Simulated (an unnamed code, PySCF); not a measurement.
Gas-phase reaction 2 R1 → P1, each structure at its B3LYP-D3(BJ)/def2-TZVP stationary point, reached from a drawn start (curvature not checked).
R1: I2Zn (SMILES [I][Zn][I]), charge 0, multiplicity 1.
P1, I4Zn2 (SMILES [I][Zn]1[I][Zn]([I])[I]1) (charge 0, multiplicity 1):
```xyz
6

Zn     1.707     0.003    -0.005
Zn    -1.707    -0.003     0.001
I     -0.004     2.026    -0.023
I      0.004    -2.026     0.006
I      4.169     0.012     0.004
I     -4.169    -0.013     0.017
```

P less R. No zero-point or thermal terms; singlets are restricted closed shells; no spin–orbit coupling. The spin states of the d-block species are the ones drawn and need not be the lowest.

Codes used: unnamed code; PySCF for the D3/D4 terms. All values are computed, each at the level named. Elements past Kr take the def2 small-core potentials, without spin–orbit coupling.

### Question
One of these levels gives -0.472 eV for the reaction energy. Which?
A. revPBE-D3(BJ)/def2-TZVPP
B. HF/def2-QZVPP
C. CAM-B3LYP/def2-TZVPP

### Answer
B, HF/def2-QZVPP. The others give -0.926 (revPBE-D3(BJ)/def2-TZVPP), -0.619 (CAM-B3LYP/def2-TZVPP)
